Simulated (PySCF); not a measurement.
Isomers of C2H12SSi4, mass 179.974 u with the commonest isotopes. Level of theory: PBE0/pcSseg-1 in PySCF (dipole) on a GFN2-xTB geometry, gas phase. One conformer each, none proved a minimum here; rigid rotors.

Problem. Order these by dipole moment, largest first.
A. `[CH3:1][S:2][CH2:3][SiH:4]1[SiH2:5][SiH2:6][SiH2:7]1` with C1–S2–C3–Si4 65°, S2–C3–Si4–Si5 169°
B. `[CH3:1][S:2][Si@@H:3]1[SiH2:4][CH2:5][SiH2:6][SiH2:7]1` with C1–S2–Si3–Si4 61°, S2–Si3–Si4–C5 -145°, Si3–Si4–C5–Si6 42°, Si4–C5–Si6–Si7 -41°, C5–Si6–Si7–Si3 19°
C. `[SH:1][SiH:2]1[SiH2:3][CH2:4][SiH2:5][CH2:6][SiH2:7]1` with H–S1–Si2–Si3 -60°, S1–Si2–Si3–C4 161°, Si2–Si3–C4–Si5 -53°, Si3–C4–Si5–C6 70°, C4–Si5–C6–Si7 -70°
D. `[CH2:1]=[CH:2][Si:3]([SiH3:4])([SiH3:5])[S:6][SiH3:7]` with C1–C2–Si3–Si4 115°, C2–Si3–S6–Si7 179°

Solution. C (2.38 D), B (1.70 D), A (1.12 D), D (0.81 D).

Problem. Order these by rotational constant C, largest first.
A. `[CH3:1][S:2][Si@@H:3]1[CH2:4][SiH2:5][SiH2:6][SiH2:7]1` with C1–S2–Si3–C4 179°, S2–Si3–C4–Si5 -155°, Si3–C4–Si5–Si6 36°, C4–Si5–Si6–Si7 -21°, Si5–Si6–Si7–Si3 3°
B. `[CH2:1]=[CH:2][Si:3]([SiH3:4])([SiH3:5])[S:6][SiH3:7]` with C1–C2–Si3–Si4 115°, C2–Si3–S6–Si7 179°
C. `[CH3:1][S:2][CH2:3][SiH:4]1[SiH2:5][SiH2:6][SiH2:7]1` with C1–S2–C3–Si4 65°, S2–C3–Si4–Si5 169°
D. `[CH3:1][S:2][Si@@H:3]1[SiH2:4][SiH2:5][Si@H:6]1[CH3:7]` with C1–S2–Si3–Si4 49°, S2–Si3–Si4–Si5 -106°, Si3–Si4–Si5–Si6 -8°, Si4–Si5–Si6–C7 -103°, S2–Si3–Si6–Si5 105°
E. `[SH:1][SiH:2]1[SiH2:3][CH2:4][SiH2:5][CH2:6][SiH2:7]1` with H–S1–Si2–Si3 -60°, S1–Si2–Si3–C4 161°, Si2–Si3–C4–Si5 -53°, Si3–C4–Si5–C6 70°, C4–Si5–C6–Si7 -70°
F. `[CH3:1][S:2][Si@@H:3]1[SiH2:4][CH2:5][SiH2:6][SiH2:7]1` with C1–S2–Si3–Si4 61°, S2–Si3–Si4–C5 -145°, Si3–Si4–C5–Si6 42°, Si4–C5–Si6–Si7 -41°, C5–Si6–Si7–Si3 19°
G. `[CH2:1]=[CH:2][S:3][SiH2:4][SiH2:5][SiH2:6][SiH3:7]` with C1–C2–S3–Si4 -2°, C2–S3–Si4–Si5 -174°, S3–Si4–Si5–Si6 40°, Si4–Si5–Si6–Si7 143°

Solution. B (695.2 MHz), D (628.9 MHz), F (582.8 MHz), E (513.6 MHz), A (488.3 MHz), C (454.4 MHz), G (320.3 MHz).

Problem. Order these by radius of gyration √(Σ m r²/M), largest first.
A. `[CH3:1][S:2][Si@@H:3]1[CH2:4][SiH2:5][SiH2:6][SiH2:7]1` with C1–S2–Si3–C4 179°, S2–Si3–C4–Si5 -155°, Si3–C4–Si5–Si6 36°, C4–Si5–Si6–Si7 -21°, Si5–Si6–Si7–Si3 3°
B. `[CH3:1][S:2][Si@@H:3]1[SiH2:4][SiH2:5][Si@H:6]1[CH3:7]` with C1–S2–Si3–Si4 49°, S2–Si3–Si4–Si5 -106°, Si3–Si4–Si5–Si6 -8°, Si4–Si5–Si6–C7 -103°, S2–Si3–Si6–Si5 105°
C. `[CH2:1]=[CH:2][Si:3]([SiH3:4])([SiH3:5])[S:6][SiH3:7]` with C1–C2–Si3–Si4 115°, C2–Si3–S6–Si7 179°
D. `[CH3:1][S:2][Si@@H:3]1[SiH2:4][CH2:5][SiH2:6][SiH2:7]1` with C1–S2–Si3–Si4 61°, S2–Si3–Si4–C5 -145°, Si3–Si4–C5–Si6 42°, Si4–C5–Si6–Si7 -41°, C5–Si6–Si7–Si3 19°
E. `[CH3:1][S:2][CH2:3][SiH:4]1[SiH2:5][SiH2:6][SiH2:7]1` with C1–S2–C3–Si4 65°, S2–C3–Si4–Si5 169°
F. `[SH:1][SiH:2]1[SiH2:3][CH2:4][SiH2:5][CH2:6][SiH2:7]1` with H–S1–Si2–Si3 -60°, S1–Si2–Si3–C4 161°, Si2–Si3–C4–Si5 -53°, Si3–C4–Si5–C6 70°, C4–Si5–C6–Si7 -70°
G. `[CH2:1]=[CH:2][S:3][SiH2:4][SiH2:5][SiH2:6][SiH3:7]` with C1–C2–S3–Si4 -2°, C2–S3–Si4–Si5 -174°, S3–Si4–Si5–Si6 40°, Si4–Si5–Si6–Si7 143°

Solution. G (3.001 Å), E (2.531 Å), A (2.440 Å), F (2.387 Å), C (2.349 Å), D (2.319 Å), B (2.284 Å).

```tsv
SMILES	point group	Ia (u·Å²)	Ib (u·Å²)	Ic (u·Å²)	κ	μa (D)	μb (D)	μc (D)
C=C[Si]([SiH3])([SiH3])S[SiH3]	near Cs	537.10	722.07	726.94	-0.96	0.40	0.15	0.68
CS[Si@@H]1[SiH2]C[SiH2][SiH2]1	C1	353.80	715.21	867.17	-0.71	1.54	0.11	0.72
S[SiH]1[SiH2]C[SiH2]C[SiH2]1	near Cs	359.98	706.48	984.03	-0.55	2.37	0.06	0.27
CSC[SiH]1[SiH2][SiH2][SiH2]1	C1	275.90	917.95	1112.14	-0.86	0.71	0.73	0.45
CS[Si@@H]1C[SiH2][SiH2][SiH2]1	C1	290.18	818.24	1034.88	-0.79	0.29	0.77	0.63
C=CS[SiH2][SiH2][SiH2][SiH3]	C1	196.84	1467.88	1577.66	-0.98	0.28	0.78	0.57
CS[Si@@H]1[SiH2][SiH2][Si@H]1C	C1	407.23	666.16	803.60	-0.58	1.63	0.05	0.57
CS[Si]1(C)[SiH2][SiH2][SiH2]1	near Cs	402.45	709.25	729.93	-0.93	0.73	0.02	0.05
```

Time and hardware: 8 timed runs behind this (PBE0/pcSseg-1 NMR shielding; inputs of 19 atoms) took 44 s to 1.7 min of wall time each (median 66 s), on one thread of Arm Neoverse N1 or Arm Neoverse V2. The hosts were shared with other jobs.
